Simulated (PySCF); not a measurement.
Level of theory: PySCF 2.14.0, delta-SCF UKS SCAN, pcX-2 on the ionised atom, pcseg-1 elsewhere, spin-free X2C. Geometries: PBE0-D3(BJ)/def2-SVP; isolated species, one conformer each. Values against the vacuum level.

Question: Rank by computed C 1s binding energy, lowest first.
A. C4 in `[CH3:1][CH2:2][O:3][CH2:4][Se:5][CH3:6]`
B. Carbon in `[AsH2+]([GaH3-])C`
C. Carbon in `NC#[O+]`
D. C5 in `[O:1]=[C:2]([O-:3])[c:4]1[cH:5][cH:6][cH:7][o:8]1`
E. C5 in `[SiH3:1][S:2][c:3]1[cH:4][cH:5][cH:6][s:7]1`

Answer: D (286.05 eV), E (290.34 eV), B (291.30 eV), A (292.19 eV), C (304.86 eV).

From the lowest up, the atoms are bonded to: 2 C (aromatic in the SMILES) and H in a species of charge -1 (286.05); 2 C (aromatic in the SMILES) and H (290.34); 3 H and As (291.30); O, Se and 2 H (292.19); O (triple bond) and N in a species of charge +1 (304.86).

Question: Rank by computed O 1s binding energy, lowest first.
A. Oxygen in `[O+]#CN`
B. O1 in `[O:1]=[C:2]([O-:3])[c:4]1[cH:5][cH:6][cH:7][o:8]1`
C. Oxygen in `[SiH3]O[SiH2]O[SiH3]`

Answer: B (530.83 eV), C (538.01 eV), A (549.18 eV).

From the lowest up, the atoms are bonded to: C in a species of charge -1 (530.83); 2 Si (538.01); C (triple bond) in a species of charge +1 (549.18).

The basis sets have no added diffuse functions, a weakness for anions.

Run times: 6 timed runs behind this (inputs of 5 to 16 atoms) took 4.1 to 80 s of wall time each (median 43 s), on one thread of Arm Neoverse V1 (where recorded). Some hosts were shared with other jobs, which can slow a run.
